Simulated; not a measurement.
`[OH][Al-]1([OH])[O]C(C(F)(F)F)=CC(C(F)(F)F)=[O+]1` + `[OH][Al]([OH])[F]` → `[OH][Al-]1([F])[O]C(C(F)(F)F)=CC(C(F)(F)F)=[O+]1` + `[OH][Al]([OH])[OH]`  (substitution at a C–O bond)

Gas-phase electronic energies from the program, PBE0-D4/def2-TZVP geometries. CBS: MP2 limit from def2 TZ/QZ plus the TZ coupled-cluster correction, frozen cores. Functionals use def2-TZVPP. One conformer a species, not always the lowest.

`[OH][Al-]1([OH])[O]C(C(F)(F)F)=CC(C(F)(F)F)=[O+]1`:

Z-matrix (Å, degrees):
```
Al
O 1 1.841
O 1 1.691 2 107.3
O 1 1.689 2 112.5 3 -135.1
O 1 1.841 2 92.8 3 109.1
C 2 1.258 1 127.0 3 -99.5
H 3 0.954 1 123.7 2 -130.5
H 4 0.953 1 127.2 2 -51.5
C 5 1.258 1 127.0 2 -9.7
C 6 1.535 2 113.7 1 175.4
C 6 1.389 2 126.4 1 -5.8
C 9 1.535 5 113.7 1 -175.4
F 10 1.331 6 109.5 2 62.4
F 10 1.327 6 110.1 2 -56.9
F 10 1.331 6 111.9 2 -177.5
H 11 1.077 6 120.3 2 179.9
F 12 1.331 9 111.9 5 177.3
F 12 1.331 9 109.5 5 -62.6
F 12 1.327 9 110.1 5 56.7
```

`[OH][Al]([OH])[F]`:

```xyz
6

O    -1.116   -0.270   -1.122
Al    0.070   -0.127    0.059
O     0.489    1.410    0.593
F     0.805   -1.464    0.681
H    -1.402   -1.112   -1.471
H     1.154    1.564    1.261
```

`[OH][Al-]1([F])[O]C(C(F)(F)F)=CC(C(F)(F)F)=[O+]1`:

```xyz
18

O    -0.614    3.219   -0.189
Al   -1.341    1.700   -0.149
F    -2.973    1.485   -0.218
O    -0.562    0.618   -1.397
C     0.175   -0.379   -1.176
C     0.689   -1.060   -2.451
F     1.458   -2.110   -2.174
F    -0.339   -1.475   -3.183
F     1.400   -0.196   -3.166
C     0.534   -0.877    0.069
C     0.059   -0.260    1.219
C     0.444   -0.811    2.599
F     1.236   -1.875    2.502
F    -0.651   -1.162    3.262
F     1.081    0.125    3.293
O    -0.691    0.750    1.269
H    -1.078    4.050   -0.253
H     1.174   -1.741    0.143
```

`[OH][Al]([OH])[OH]`:

```xyz
7

O     1.628    0.330   -0.306
Al    0.000    0.000    0.000
O    -0.513   -1.595    0.212
O    -1.115    1.265    0.095
H     2.288   -0.358   -0.368
H    -1.424   -1.822    0.386
H    -0.864    2.180   -0.019
```

Problem. Is it downhill or uphill in electronic energy at CCSD(T)/CBS, and by how much? (Estimate.)

Solution. The program gave: Downhill: ΔE = -12.7 kJ/mol.

Problem. What do these levels give: r2SCAN-D4, r2SCANh-D4, CAM-B3LYP-D4, BHLYP, RPA@PBE/def2-TZVPP, CCSD/def2-TZVPP? (An estimate is asked.)

Solution. The program gave: r2SCAN-D4 -12.3, r2SCANh-D4 -12.7, CAM-B3LYP-D4 -12.9, BHLYP -14.4, RPA@PBE/def2-TZVPP -13.1, CCSD/def2-TZVPP -13.1 kJ/mol.

Largest T1 diagnostic among the species: 0.015.

In def2-TZVPP, CCSD(T) changes the Hartree–Fock value by +3.5 kJ/mol (the triples alone add +0.7 kJ/mol) and MP2 changes it by +4.4 kJ/mol. Leaving LDA and LC-ωPBE aside and taking each functional with its dispersion term where it has one, the values, not all of them listed here, spread over 3.2 kJ/mol, from BHLYP-D4 to revPBE-D4.

Wall times of runs on species here (6 to 19 atoms): revPBE-D4/def2-TZVPP single point (4 runs), 0.9 to 2.3 s each on 2 to 11 threads, plus one NVIDIA H100 GPU for 2 of the runs; PBE-D4/def2-TZVPP single point (4 runs), 1.2 to 2.6 s each on 2 to 11 threads, plus one NVIDIA H100 GPU for 2 of the runs; LC-wPBE/def2-TZVPP single point (3 runs), 1.1 to 2.4 s each on 4 to 11 threads, plus one NVIDIA H100 GPU for 2 of the runs; r2SCAN-D4/def2-TZVPP single point (4 runs), 1.8 to 3.2 s each on 2 to 11 threads, plus one NVIDIA H100 GPU for 2 of the runs; PBE0-D4/def2-TZVP relaxation (4 runs), 7.5 to 30 s each on 2 to 11 threads, plus one NVIDIA H100 GPU for 2 of the runs; CCSD(T)/def2-TZVPP single point (4 runs), 16 s to 1.7 min each on 2 to 11 threads, plus one NVIDIA H100 GPU for 2 of the runs. They ran on AMD EPYC 7R13 or Intel Xeon Platinum 8375C (where recorded). Some hosts were shared with other jobs. The program was a development build.
